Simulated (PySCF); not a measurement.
CBrF$_{2}$, charge +1, singlet, at a GFN2-xTB geometry (a state made from the parent by changing its charge). Base run: PySCF with PBE0/6-31G.

Geometry (Å):
```xyz
4

F     -1.5570    -1.0121     0.0737
C     -0.8502     0.0271     0.0064
F     -1.4908     1.1053    -0.0984
Br     0.9295    -0.0286     0.0052
```
Charge +1, spin multiplicity 1.
All else is at PySCF's defaults.

Each row names what was changed in the base input (with any setting that the change needs).

```json
[
 {"change": "base", "basis functions": "54", "E (Eh)": "-2810.56325", "HOMO (eV)": "-16.63", "HOMO-LUMO gap (eV)": "6.06"},
 {"change": "basis = cc-pVTZ-DK; relativity = none", "basis functions": "133", "E (Eh)": "-2789.65902", "HOMO (eV)": "-16.41", "HOMO-LUMO gap (eV)": "6.36"},
 {"change": "basis = jorge-DZP-DKH; relativity = spin-free X2C; nucleus = Gaussian (with nucmod='G')", "basis functions": "88", "E (Eh)": "-2843.24385", "HOMO (eV)": "-16.51", "HOMO-LUMO gap (eV)": "6.34"},
 {"change": "basis = ANO-RCC-VDZP; relativity = spin-free X2C", "basis functions": "69", "E (Eh)": "-2843.45620", "HOMO (eV)": "-16.41", "HOMO-LUMO gap (eV)": "6.24"},
 {"change": "basis = jorge-DZP-DKH; relativity = spin-free X2C", "basis functions": "88", "E (Eh)": "-2843.26247", "HOMO (eV)": "-16.51", "HOMO-LUMO gap (eV)": "6.34"},
 {"change": "basis = cc-pVTZ-DK; relativity = spin-free X2C; nucleus = Gaussian (with nucmod='G')", "basis functions": "133", "E (Eh)": "-2843.43268", "HOMO (eV)": "-16.35", "HOMO-LUMO gap (eV)": "6.35"},
 {"change": "basis = ANO-RCC-VDZP; relativity = spin-free X2C; nucleus = Gaussian (with nucmod='G')", "basis functions": "69", "E (Eh)": "-2843.43474", "HOMO (eV)": "-16.41", "HOMO-LUMO gap (eV)": "6.24"},
 {"change": "basis = ANO-RCC-VDZP; relativity = none", "basis functions": "69", "E (Eh)": "-2789.25637", "HOMO (eV)": "-16.54", "HOMO-LUMO gap (eV)": "6.27"},
 {"change": "basis = jorge-DZP-DKH; relativity = none", "basis functions": "88", "E (Eh)": "-2803.39318", "HOMO (eV)": "-16.59", "HOMO-LUMO gap (eV)": "6.35"},
 {"change": "basis = cc-pVTZ-DK; relativity = spin-free X2C", "basis functions": "133", "E (Eh)": "-2843.45368", "HOMO (eV)": "-16.35", "HOMO-LUMO gap (eV)": "6.35"}
]
```

Absolute energies of different levels of theory aren't comparable as measures of quality.

Basis sets contracted for a relativistic Hamiltonian are a mismatch without it, so the rows without relativity aren't non-relativistic limits. No row has spin-orbit coupling; sets with core potentials leave out the core electrons.
